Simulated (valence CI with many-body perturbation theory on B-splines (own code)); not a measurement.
## Cm¹⁵⁺: calculated level list

Level of theory: relativistic CI+MBPT: three valence electrons over a frozen Dirac-Fock core [Xe] 4f14 5d10, radial functions for each j: 7 s, 7 p, 7 d, 7 f, 4 g, 2 h, with the one-electron correlation potential Σ1, the two-electron term Σ2, the three-electron term Σ3, Breit, model QED; selected CI, second order for the rest, scaled by the run's own slope (own B-spline code, finite nucleus).

No measured spectrum was set against this ion. As an estimate, terms of the open shell hold to a few per cent of their energy, and close levels can change places; configurations with another count of f electrons can be misplaced by thousands of cm⁻¹. The lowest computed level is not the ground level that NIST lists (2F°5/2, for many ions itself from theory).

Levels 181 to 203 of 203, with energies above the lowest level, (6s^2 6p1/2) J=1/2. "Leading %" is the weight of the configuration and term that name the level; weights of strongly mixed levels are sums over their largest components and can fall short. In the jj column 3d3/2^4 stands for four electrons in 3d with j = 3/2.

| No. | Configuration | Term | J | E (cm⁻¹) | Leading % | Second component | Leading jj | g |
| --- | --- | --- | --- | --- | --- | --- | --- | --- |
| 181 | 5f²6p | ²G° | 9/2 | 721610 | 54 | 15 % 5f²6p ⁴F° | 5f7/2^2 6p3/2 (47 %) | 1.116 |
| 182 | 5f²6p | ²H° | 11/2 | 721890 | 47 | 39 % 5f²6p ²I° | 5f7/2^2 6p3/2 (51 %) | 1.035 |
| 183 | 5f²6p | ²F° | 7/2 | 722330 | 57 | 16 % 5f²6p ²G° | 5f7/2^2 6p3/2 (74 %) | 1.119 |
| 184 | 5f²6p | ²D° | 5/2 | 722910 | 43 | 27 % 5f²6p ⁴D° | 5f5/2 5f7/2 6p3/2 (70 %) | 1.223 |
| 185 | 6s6p6d | ⁴F° | 5/2 | 725840 | 50 | 16 % 6s6p6d ²F° | 6s 6p1/2 6d3/2 (83 %) | 1.057 |
| 186 | 5f²6p | ²D° | 3/2 | 725940 | 55 | 15 % 5f²6p ⁴D° | 5f5/2 5f7/2 6p3/2 (46 %) | 0.987 |
| 187 | 5f²6p | ²K° | 15/2 | 726910 | 94 | 5 % 5f²6p ⁴I° | 5f5/2 5f7/2 6p3/2 (66 %) | 1.072 |
| 188 | 5f²6p | ⁴D° | 7/2 | 730090 | 45 | 41 % 5f²6p ²F° | 5f7/2^2 6p3/2 (92 %) | 1.257 |
| 189 | 5f²6p | ²H° | 9/2 | 735190 | 79 | 9 % 5f²6p ²G° | 5f5/2 5f7/2 6p3/2 (48 %) | 0.944 |
| 190 | 5f²6p | ²P° | 1/2 | 737380 | 42 | 19 % 6s6p6d ⁴D° | 5f5/2 5f7/2 6p3/2 (37 %) | 0.557 |
| 191 | 5f²6p | ²D° | 5/2 | 738520 | 53 | 29 % 5f²6p ⁴P° | 5f7/2^2 6p3/2 (82 %) | 1.284 |
| 192 | 6s6p6d | ⁴D° | 3/2 | 740030 | 23 | 14 % 6s6p6d ⁴P° | 6s 6p1/2 6d3/2 (58 %) | 1.284 |
| 193 | 6s6p6d | ⁴D° | 1/2 | 740060 | 32 | 32 % 5f²6p ²P° | 6s 6p1/2 6d3/2 (50 %) | 0.489 |
| 194 | 5f²6p | ²P° | 3/2 | 742940 | 33 | 22 % 5f²6p ²D° | 5f7/2^2 6p3/2 (47 %) | 1.242 |
| 195 | 6s6p6d | ⁴P° | 5/2 | 751430 | 28 | 22 % 6s6p6d ⁴D° | 6s 6p1/2 6d5/2 (77 %) | 1.249 |
| 196 | 5f6s6d | ⁴H° | 7/2 | 753370 | 82 | 13 % 5f6s6d ²G° | 5f5/2 6s 6d3/2 (98 %) | 0.714 |
| 197 | 5f6s6d | ⁴F° | 3/2 | 754870 | 73 | 19 % 5f6s6d ²D° | 5f5/2 6s 6d3/2 (89 %) | 0.530 |
| 198 | 5f6s6d | ⁴G° | 5/2 | 755160 | 56 | 17 % 5f6s6d ⁴F° | 5f5/2 6s 6d3/2 (78 %) | 0.816 |
| 199 | 5f6s6d | ⁴G° | 7/2 | 758290 | 25 | 18 % 6s6p6d ⁴F° | 5f5/2 6s 6d3/2 (48 %) | 1.141 |
| 200 | 5f6s6d | ⁴F° | 5/2 | 760230 | 38 | 20 % 5f6s6d ²D° | 5f5/2 6s 6d3/2 (82 %) | 1.000 |
| 201 | 5f6s6d | ⁴H° | 9/2 | 760610 | 56 | 22 % 5f6s6d ²G° | 5f5/2 6s 6d3/2 (79 %) | 1.012 |
| 202 | 5f6s6d | ⁴G° | 7/2 | 764520 | 39 | 17 % 6s6p6d ⁴F° | 5f7/2 6s 6d3/2 (41 %) | 1.138 |
| 203 | 5f²6p | ²P° | 3/2 | 767380 | 63 | 9 % 6s6p6d ²D° | 5f7/2^2 6p3/2 (57 %) | 1.257 |

Where two levels of one J and parity lie close, their mixing, g and order are uncertain.

Time and hardware: the calculation behind this took 2.3 min of wall time on one thread of Intel Xeon at 2.3 GHz. The host was shared with other jobs, which can slow a run.
